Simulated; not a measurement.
Reactions of CH$_{5}$FOSi$_{2}$ (`O[Si]1(F)C[SiH2]1`).

Gas-phase electronic energies from the program, PBE0-D4/def2-TZVP geometries. CBS: MP2 limit from def2 TZ/QZ plus the TZ coupled-cluster correction, frozen cores. This one scheme is used for every species. One conformer a species, not always the lowest. Close contacts that the SMILES don't draw, and that count in the energies: H···Al 1.95 Å in `CB[NH][AlH2]`; H···Si 1.63 Å in `O[SiH]1C[SiH2]1`; Al···F 2.01 Å in `CB(F)[NH][AlH2]`.

(1) Order these by ΔE at CCSD(T)/CBS, lowest first. (Estimate.)
A. `O[Si]1(F)C[SiH2]1` → `FC1O[SiH2][SiH2]1`
B. `O[Si]1(F)C[SiH2]1` + H₂ → `O[SiH]1C[SiH2]1` + H–F
C. `O[Si]1(F)C[SiH2]1` + H₂S → `F[Si]1(S)C[SiH2]1` + H₂O
D. `O[Si]1(F)C[SiH2]1` → `O=C[SiH2][SiH2]F`
E. `O[Si]1(F)C[SiH2]1` + `CB[NH][AlH2]` → `O[SiH]1C[SiH2]1` + `CB(F)[NH][AlH2]`
F. `O[Si]1(F)C[SiH2]1` → `FC1([SiH3])O[SiH2]1`

Largest T1 diagnostic: 0.015, for `FC1([SiH3])O[SiH2]1`.

Results:

(1) E (+5.8 kJ/mol), C (+31.3 kJ/mol), B (+137.6 kJ/mol), D (+147.5 kJ/mol), A (+233.1 kJ/mol), F (+317.9 kJ/mol).

Wall times of runs on species here (2 to 11 atoms): PBE0-D4/def2-TZVP vibrational analysis (7 runs), 0.15 s to 2.8 min each; PBE0-D4/def2-TZVP relaxation (12 runs), 0.15 to 41 s each. They ran on 2 to 4 threads of Arm Neoverse V1 or Arm Neoverse V2 (where recorded). Some hosts were shared, so the times are rough. The program was a development build.
